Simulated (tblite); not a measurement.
A geometry optimisation, step by step.

C5H11NOSi.
Atom-mapped SMILES: `[SiH3:1][NH:2][CH2:3][CH2:4][C:5]1=[CH:6][CH2:7][O:8]1` (hydrogens: H9, H10, H11 on Si1; H12 on N2; H13, H14 on C3; H15, H16 on C4; H17 on C6; H18, H19 on C7)

Computed with GFN2-xTB (tblite), gas phase: L-BFGS steps from a force-field or distance-geometry start until the largest atomic force falls under 0.01 eV/Å. 10 of its 115 geometries are shown.

Step 0: E = -679.5710 eV, largest atomic force 2.582 eV/Å
```
atom  x, y, z in Å  |  force x, y, z in eV/Å
Si1    -2.986    0.257   -0.088   -0.879  -0.468  -0.694
N2     -2.021   -1.214    0.040   -0.528   0.411   1.516
C3     -0.599   -1.023   -0.222   -0.745  -1.089  -0.715
C4     -0.072   -0.015    0.748    1.652  -0.321   1.060
C5      1.381    0.155    0.449    0.034   0.729   0.211
C6      2.155    1.168    0.080   -0.943   2.336  -0.566
C7      3.329    0.270    0.043    0.353   0.638   0.237
O8      2.436   -0.749    0.434   -0.604  -2.094   0.640
H9     -2.615    1.321    0.832   -0.080   0.275   0.207
H10    -4.429   -0.017    0.168    0.606  -0.194   0.017
H11    -2.904    0.799   -1.465    0.188  -0.239   0.301
H12    -2.075   -1.521    1.060   -0.112   0.101  -1.673
H13    -0.084   -2.005   -0.087   -0.219   0.572  -0.108
H14    -0.457   -0.717   -1.285   -0.159  -0.050   0.724
H15    -0.174   -0.419    1.792   -0.012   0.273  -0.697
H16    -0.627    0.930    0.695    0.685  -0.209  -0.122
H17     1.920    2.217   -0.084    0.462  -0.391  -0.036
H18     4.045    0.528    0.842    0.078  -0.417  -0.483
H19     3.767    0.044   -0.929    0.223   0.138   0.180
```

Step 13: E = -680.1876 eV, largest atomic force 0.153 eV/Å
```
atom  x, y, z in Å  |  force x, y, z in eV/Å
Si1    -3.082    0.284   -0.108   -0.001   0.065   0.084
N2     -2.095   -1.111    0.090    0.044   0.028   0.049
C3     -0.680   -1.022   -0.174    0.059   0.003  -0.034
C4      0.027   -0.039    0.782   -0.023  -0.051   0.053
C5      1.446    0.212    0.462   -0.056   0.025  -0.099
C6      2.203    1.247    0.074   -0.040  -0.058  -0.033
C7      3.372    0.303    0.059   -0.025   0.013   0.009
O8      2.460   -0.735    0.481   -0.019   0.000   0.029
H9     -2.765    1.407    0.801   -0.123   0.004  -0.067
H10    -4.418   -0.202    0.188   -0.150  -0.017  -0.025
H11    -2.835    0.711   -1.479   -0.063   0.045  -0.077
H12    -2.291   -1.677    0.904    0.060  -0.018  -0.044
H13    -0.240   -2.021   -0.111    0.108   0.059   0.082
H14    -0.551   -0.664   -1.198   -0.031   0.032  -0.053
H15    -0.073   -0.430    1.797    0.067  -0.002   0.077
H16    -0.486    0.923    0.724    0.023  -0.043   0.044
H17     2.065    2.282   -0.158    0.036  -0.074   0.047
H18     4.146    0.467    0.810    0.030  -0.021  -0.120
H19     3.789    0.074   -0.921    0.106   0.010   0.077
```

Step 25: E = -680.2251 eV, largest atomic force 0.142 eV/Å
```
atom  x, y, z in Å  |  force x, y, z in eV/Å
Si1    -3.145    0.272   -0.113   -0.062  -0.064  -0.111
N2     -2.089   -1.071    0.113    0.014   0.056  -0.012
C3     -0.673   -0.984   -0.150   -0.003   0.019  -0.016
C4      0.060   -0.034    0.818   -0.013   0.020   0.013
C5      1.470    0.216    0.450   -0.022  -0.080   0.001
C6      2.236    1.234    0.043   -0.039   0.008   0.007
C7      3.398    0.285    0.042   -0.014  -0.030   0.013
O8      2.478   -0.741    0.472   -0.024  -0.045  -0.006
H9     -2.943    1.447    0.750    0.030   0.013   0.072
H10    -4.487   -0.249    0.138    0.063  -0.047  -0.017
H11    -2.924    0.711   -1.493   -0.014  -0.039   0.013
H12    -2.299   -1.715    0.861    0.009   0.056   0.044
H13    -0.220   -1.977   -0.088   -0.012  -0.030  -0.014
H14    -0.549   -0.618   -1.171    0.020   0.065  -0.029
H15     0.014   -0.461    1.822    0.008   0.003   0.041
H16    -0.458    0.926    0.815   -0.011   0.037   0.046
H17     2.110    2.273   -0.162    0.025   0.053  -0.042
H18     4.166    0.456    0.794    0.051   0.005   0.005
H19     3.847    0.040   -0.920   -0.005   0.002  -0.008
```

Step 38: E = -680.2466 eV, largest atomic force 0.116 eV/Å
```
atom  x, y, z in Å  |  force x, y, z in eV/Å
Si1    -3.207    0.245   -0.163    0.038   0.025   0.062
N2     -2.077   -1.025    0.111    0.018   0.005   0.057
C3     -0.664   -0.910   -0.142    0.007  -0.014   0.000
C4      0.082   -0.020    0.875   -0.007   0.013   0.001
C5      1.486    0.216    0.473   -0.004   0.030   0.011
C6      2.261    1.216    0.032   -0.019  -0.022  -0.006
C7      3.407    0.243    0.024   -0.011   0.060   0.034
O8      2.475   -0.760    0.485    0.002   0.009  -0.059
H9     -3.066    1.412    0.731   -0.028  -0.017  -0.059
H10    -4.501   -0.388    0.070   -0.029  -0.005   0.007
H11    -3.015    0.680   -1.543    0.028   0.004  -0.026
H12    -2.264   -1.610    0.913    0.039  -0.018  -0.004
H13    -0.211   -1.905   -0.127    0.008  -0.003  -0.074
H14    -0.538   -0.483   -1.141   -0.011  -0.003   0.026
H15     0.066   -0.501    1.857   -0.030  -0.004  -0.034
H16    -0.430    0.941    0.942    0.012   0.036   0.016
H17     2.154    2.253   -0.202    0.014  -0.058   0.012
H18     4.181    0.412    0.773    0.050   0.003  -0.040
H19     3.851   -0.008   -0.941   -0.077  -0.043   0.076
```

Step 51: E = -680.2598 eV, largest atomic force 0.033 eV/Å
```
atom  x, y, z in Å  |  force x, y, z in eV/Å
Si1    -3.242    0.209   -0.180   -0.011  -0.019  -0.010
N2     -2.058   -0.996    0.149    0.009   0.006  -0.011
C3     -0.660   -0.837   -0.150    0.015   0.010   0.020
C4      0.095   -0.004    0.909   -0.004   0.007   0.004
C5      1.501    0.223    0.516   -0.007  -0.008  -0.025
C6      2.281    1.201    0.039    0.005   0.006   0.005
C7      3.410    0.212    0.021    0.005  -0.019   0.001
O8      2.478   -0.765    0.535   -0.008  -0.003   0.000
H9     -3.195    1.416    0.664    0.006  -0.002   0.013
H10    -4.510   -0.484    0.029   -0.004   0.011   0.012
H11    -3.023    0.620   -1.566    0.007  -0.026   0.007
H12    -2.194   -1.574    0.966   -0.025   0.010  -0.019
H13    -0.190   -1.822   -0.226    0.020   0.016  -0.011
H14    -0.578   -0.339   -1.120    0.003   0.003   0.029
H15     0.070   -0.538    1.863   -0.023  -0.007  -0.001
H16    -0.403    0.960    1.027   -0.001   0.005  -0.006
H17     2.189    2.232   -0.217   -0.013   0.015  -0.004
H18     4.229    0.380    0.719    0.010  -0.001   0.003
H19     3.789   -0.084   -0.956    0.016  -0.004  -0.008
```

Step 63: E = -680.2611 eV, largest atomic force 0.034 eV/Å
```
atom  x, y, z in Å  |  force x, y, z in eV/Å
Si1    -3.249    0.198   -0.185    0.009   0.022   0.024
N2     -2.054   -0.994    0.147   -0.002   0.013  -0.001
C3     -0.658   -0.817   -0.148   -0.005  -0.008  -0.005
C4      0.096    0.004    0.919    0.000   0.003   0.010
C5      1.503    0.223    0.523    0.000   0.008  -0.014
C6      2.285    1.196    0.039    0.008  -0.002  -0.005
C7      3.410    0.201    0.018    0.002   0.001   0.003
O8      2.475   -0.770    0.537    0.001  -0.001   0.004
H9     -3.208    1.408    0.659    0.009  -0.019  -0.026
H10    -4.516   -0.493    0.037   -0.003  -0.009   0.000
H11    -3.026    0.591   -1.576   -0.012  -0.002   0.009
H12    -2.192   -1.575    0.961    0.009  -0.004  -0.012
H13    -0.175   -1.795   -0.243    0.006  -0.006   0.002
H14    -0.581   -0.302   -1.108   -0.004   0.005   0.000
H15     0.064   -0.535    1.869   -0.002  -0.007   0.007
H16    -0.395    0.971    1.041   -0.007   0.013  -0.005
H17     2.191    2.227   -0.221    0.005  -0.002   0.005
H18     4.233    0.368    0.713   -0.006  -0.003   0.001
H19     3.788   -0.098   -0.959   -0.010   0.000   0.003
```

Step 76: E = -680.2621 eV, largest atomic force 0.030 eV/Å
```
atom  x, y, z in Å  |  force x, y, z in eV/Å
Si1    -3.246    0.191   -0.179   -0.018  -0.016  -0.018
N2     -2.047   -1.000    0.139   -0.009   0.004  -0.004
C3     -0.653   -0.806   -0.153   -0.004   0.002  -0.003
C4      0.090    0.018    0.919   -0.010  -0.008  -0.006
C5      1.499    0.230    0.528   -0.006   0.004   0.002
C6      2.288    1.196    0.043    0.003   0.000  -0.005
C7      3.404    0.193    0.021    0.009  -0.001   0.004
O8      2.463   -0.772    0.542   -0.005   0.012  -0.001
H9     -3.176    1.411    0.645   -0.009  -0.002   0.006
H10    -4.511   -0.498    0.067    0.022   0.013   0.013
H11    -3.055    0.573   -1.578   -0.005  -0.004   0.007
H12    -2.181   -1.599    0.941    0.003   0.008  -0.006
H13    -0.159   -1.778   -0.254    0.002  -0.001   0.002
H14    -0.581   -0.283   -1.109    0.000  -0.004  -0.007
H15     0.051   -0.521    1.869   -0.001   0.005   0.007
H16    -0.402    0.986    1.035    0.011  -0.010   0.002
H17     2.201    2.228   -0.215    0.007   0.000   0.001
H18     4.228    0.353    0.715    0.015  -0.001   0.016
H19     3.780   -0.110   -0.955   -0.006  -0.001  -0.011
```

Step 89: E = -680.2627 eV, largest atomic force 0.011 eV/Å
```
atom  x, y, z in Å  |  force x, y, z in eV/Å
Si1    -3.254    0.182   -0.179    0.005   0.005   0.008
N2     -2.043   -1.000    0.126    0.001   0.000   0.000
C3     -0.649   -0.795   -0.162   -0.001   0.002  -0.002
C4      0.086    0.029    0.916    0.004  -0.001   0.001
C5      1.498    0.238    0.532    0.004  -0.003  -0.004
C6      2.297    1.198    0.051    0.000   0.001  -0.001
C7      3.404    0.184    0.029    0.003   0.005   0.000
O8      2.454   -0.771    0.550    0.007  -0.001  -0.005
H9     -3.173    1.409    0.634   -0.002   0.001  -0.003
H10    -4.506   -0.508    0.112   -0.002  -0.004  -0.003
H11    -3.096    0.553   -1.585   -0.006  -0.004   0.002
H12    -2.172   -1.606    0.922    0.001   0.002   0.004
H13    -0.147   -1.763   -0.263   -0.004   0.004  -0.006
H14    -0.577   -0.268   -1.116   -0.006  -0.004  -0.006
H15     0.044   -0.512    1.865   -0.008   0.005   0.005
H16    -0.405    0.997    1.031    0.000  -0.002  -0.002
H17     2.224    2.231   -0.209   -0.004   0.001   0.003
H18     4.233    0.335    0.720    0.000  -0.005   0.003
H19     3.771   -0.122   -0.951    0.006  -0.001   0.006
```

Step 101: E = -680.2633 eV, largest atomic force 0.018 eV/Å
```
atom  x, y, z in Å  |  force x, y, z in eV/Å
Si1    -3.265    0.176   -0.171   -0.010  -0.013  -0.008
N2     -2.041   -0.996    0.124   -0.002  -0.005  -0.002
C3     -0.651   -0.785   -0.176   -0.001   0.009   0.002
C4      0.088    0.037    0.900    0.003   0.003   0.005
C5      1.504    0.235    0.528    0.000   0.000  -0.002
C6      2.311    1.195    0.060    0.004   0.006   0.003
C7      3.415    0.177    0.041   -0.004  -0.001   0.001
O8      2.457   -0.778    0.546   -0.003   0.000  -0.008
H9     -3.181    1.414    0.623    0.006  -0.003  -0.002
H10    -4.505   -0.525    0.154    0.003   0.006   0.000
H11    -3.148    0.527   -1.587    0.006  -0.002   0.013
H12    -2.160   -1.603    0.921   -0.002   0.003   0.003
H13    -0.147   -1.752   -0.284   -0.006   0.007  -0.003
H14    -0.588   -0.255   -1.128   -0.005  -0.004  -0.010
H15     0.029   -0.496    1.852    0.011  -0.007   0.006
H16    -0.394    1.010    1.008   -0.004   0.001  -0.005
H17     2.240    2.229   -0.192    0.009   0.004  -0.001
H18     4.238    0.319    0.741   -0.006   0.002  -0.002
H19     3.790   -0.121   -0.938    0.003  -0.005   0.010
```

Step 114: E = -680.2639 eV, largest atomic force 0.010 eV/Å
```
atom  x, y, z in Å  |  force x, y, z in eV/Å
Si1    -3.276    0.165   -0.164    0.003   0.003   0.003
N2     -2.043   -0.998    0.125    0.000   0.004   0.002
C3     -0.657   -0.777   -0.189   -0.002  -0.002   0.000
C4      0.087    0.047    0.884   -0.002   0.000  -0.002
C5      1.506    0.238    0.515   -0.002  -0.002   0.001
C6      2.324    1.197    0.065   -0.002   0.003   0.009
C7      3.422    0.172    0.052   -0.002   0.004  -0.002
O8      2.450   -0.782    0.536    0.002   0.001   0.000
H9     -3.178    1.412    0.615   -0.004  -0.002   0.000
H10    -4.510   -0.533    0.190    0.005   0.002  -0.003
H11    -3.178    0.502   -1.584   -0.001  -0.003   0.002
H12    -2.148   -1.600    0.928    0.003   0.000  -0.002
H13    -0.149   -1.740   -0.305    0.003   0.002   0.001
H14    -0.608   -0.244   -1.141   -0.001  -0.002   0.004
H15     0.029   -0.486    1.837    0.002   0.001  -0.004
H16    -0.392    1.021    0.990   -0.003   0.000   0.000
H17     2.266    2.235   -0.175    0.003  -0.003  -0.005
H18     4.234    0.305    0.766   -0.005  -0.007   0.000
H19     3.811   -0.123   -0.922    0.002   0.000  -0.001
```

**Question.** Summarise the path.

**Answer.** The energy falls by 0.6929 eV from step 0 to step 114; nine tenths of that is first reached at step 15. It falls at every step. The largest force goes from 2.582 to 0.010 eV/Å. Among the bonds N2–H12 changes most, from 1.067 to 1.009 Å; the atoms move by 0.327 Å rms after alignment.

What follows is the cost of the whole relaxation. On one thread of an Arm Neoverse N1, no GPU, on a shared host, this took 1.4 s.
